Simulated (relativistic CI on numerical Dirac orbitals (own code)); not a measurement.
Md XLVI: computed level list

These numbers are calculated, not measured: Dirac-Coulomb-Breit CI, KLI orbitals optimised for each configuration, model QED (radiative potential, 1s self-energy scaled to tabulated hydrogen-like ionisation energies), unscaled Slater integrals (own radial code, finite nucleus).

Configurations in the expansion (outside the closed core [Ar] 3d10): 4s²4p⁶4d¹⁰4f¹⁰, 4s²4p⁶4d⁹4f¹¹, 4s²4p⁶4d¹⁰4f⁹5s, 4s²4p⁶4d⁸4f¹², 4s²4p⁶4d¹⁰4f⁸5s², 4s²4p⁵4d¹⁰4f¹¹, 4s²4p⁶4d¹⁰4f⁹5p, 4s²4p⁶4d¹⁰4f⁸5s5p, 4s²4p⁶4d⁹4f¹⁰5s, 4s²4p⁴4d¹⁰4f¹², 4s4p⁶4d¹⁰4f¹¹, 4s²4p⁵4d⁹4f¹², 4p⁶4d¹⁰4f¹², 4s4p⁶4d⁹4f¹², 4p⁶4d¹⁰4f¹¹5s, 4p⁶4d¹⁰4f¹¹5p. Levels of other configurations are missing.

The lowest level is 4s²4p⁶4d¹⁰4f¹⁰ ⁵I8, with 54 % of that term; Hund's rules for 4s²4p⁶4d¹⁰4f¹⁰ give ⁵I with J = 8, in agreement.

```tsv
No.	Configuration	Term	J	E (eV)	%	Next component (%)	Lifetime (s)
1	4s²4p⁶4d¹⁰4f¹⁰	⁵I	8	0.0000	54	36 ³K	
2	4s²4p⁶4d¹⁰4f¹⁰	³G	5	6.8131	47	18 ⁵F	
3	4s²4p⁶4d¹⁰4f¹⁰	³D	2	7.8298	29	24 ³P	
4	4s²4p⁶4d¹⁰4f¹⁰	³H	6	11.3433	48	25 ⁵G	3.38e-02
5	4s²4p⁶4d¹⁰4f¹⁰	³F	4	13.1001	50	18 ⁵F	1.49e+01
6	4s²4p⁶4d¹⁰4f¹⁰	³F	4	14.0472	37	25 ¹G	3.68e-02
7	4s²4p⁶4d¹⁰4f¹⁰	¹D	2	19.2433	28	21 ³P	3.09e-03
8	4s²4p⁶4d¹⁰4f¹⁰	⁵I	7	19.8986	76	21 ³K	6.90e-06
9	4s²4p⁶4d¹⁰4f¹⁰	⁵I	8	23.9330	36	24 ¹L	1.03e-05
10	4s²4p⁶4d¹⁰4f¹⁰	⁵F	5	26.2614	37	26 ³H	1.16e-05
11	4s²4p⁶4d¹⁰4f¹⁰	³G	4	26.6717	37	26 ⁵F	8.12e-06
12	4s²4p⁶4d¹⁰4f¹⁰	⁵G	6	27.2729	43	27 ³H	2.21e-05
13	4s²4p⁶4d¹⁰4f¹⁰	⁵F	3	27.9644	43	30 ³D	1.40e-05
14	4s²4p⁶4d¹⁰4f¹⁰	³D	1	28.0352	53	26 ⁵F	1.01e-05
15	4s²4p⁶4d¹⁰4f¹⁰	⁵S	2	28.3580	36	31 ³F	1.21e-05
16	4s²4p⁶4d¹⁰4f¹⁰	³L	9	28.4728	80	20 ³M	7.77e-05
17	4s²4p⁶4d¹⁰4f¹⁰	³P	0	29.2878	55	23 ¹S	2.66e-01
18	4s²4p⁶4d¹⁰4f¹⁰	⁵G	5	30.2324	49	23 ⁵F	1.12e-05
19	4s²4p⁶4d¹⁰4f¹⁰	³I	7	30.7986	48	23 ³K	4.91e-05
20	4s²4p⁶4d¹⁰4f¹⁰	³M	10	31.9220	84	16 ¹N	1.12e-02
21	4s²4p⁶4d¹⁰4f¹⁰	³F	3	31.9839	44	28 ⁵G	9.89e-06
22	4s²4p⁶4d¹⁰4f¹⁰	⁵D	4	32.0065	32	16 ¹G	1.65e-05
23	4s²4p⁶4d¹⁰4f¹⁰	¹I	6	33.9943	31	28 ³H	6.07e-05
24	4s²4p⁶4d¹⁰4f¹⁰	³G	5	34.6930	26	23 ³H	2.38e-05
25	4s²4p⁶4d¹⁰4f¹⁰	⁵D	3	35.4670	41	35 ³F	1.20e-05
26	4s²4p⁶4d¹⁰4f¹⁰	³H	4	36.1136	35	31 ¹G	3.16e-05
27	4s²4p⁶4d¹⁰4f¹⁰	³H	6	36.3178	27	27 ³I	1.87e-05
28	4s²4p⁶4d¹⁰4f¹⁰	¹D	2	36.3687	27	22 ³P	6.27e-05
29	4s²4p⁶4d¹⁰4f¹⁰	¹L	8	37.4140	40	35 ³K	3.53e-04
30	4s²4p⁶4d¹⁰4f¹⁰	¹K	7	39.6195	40	31 ³K	6.67e-05
```

Energies count from the lowest computed level; lifetimes are radiative, by E1, M1, E2, M2 decay to levels of this space only; some are left blank where a channel outside the calculation adds to the decay or the decay crosses a small, uncertain gap.

The mean weight of the leading LS term, summed over parents, in these 30 levels is 44 %, and that of the leading jj configuration (from the same eigenvectors) 94 %, so jj coupling describes them better and the LS labels are nominal.

At this charge energies of transitions that change n are usually good to better than 1 %, and those within a shell (Δn = 0) to a few per cent.

LS names give the leading component of a level, which can be under half, so a name can repeat, a term be missing and a line seem to break the LS rules.

Timing: the calculation behind this needed 30 s of wall time on one thread (processor not recorded).
